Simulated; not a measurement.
Results at the PBE0-D4/def2-TZVP geometry: HOMO energy (PBE0/def2-TZVPP) -8.90 eV; HOMO–LUMO gap (ωB97M-V/def2-TZVPP) 11.81 eV; size of the dipole moment (ωB97M-V/def2-TZVPP) 2.56 D.

Each molecule was computed in one conformer, which needn't be the lowest.

(1) Which molecule gave them?
A. `[CH3][GeH2][C]#N`
B. `CC[O][GeH]([CH3])[F]`
C. `[OH][GeH]([SiH3])[SiH3]`
D. `[F][Ge]([F])([F])[SH]`

## Answers

(1) D. The others give `CC[O][GeH]([CH3])[F]`: -8.03, 13.03, 1.87; `[OH][GeH]([SiH3])[SiH3]`: -7.58, 10.66, 1.20; `[CH3][GeH2][C]#N`: -9.34, 13.17, 4.32.

Wall times of runs on species here: PBE0-D4/def2-TZVP vibrational analysis (3 runs), 54 s to 4.5 min each. They ran on 2 to 4 threads of Arm Neoverse V2 or Intel Xeon at 2.6 GHz (where recorded). Some shared hosts; development build.
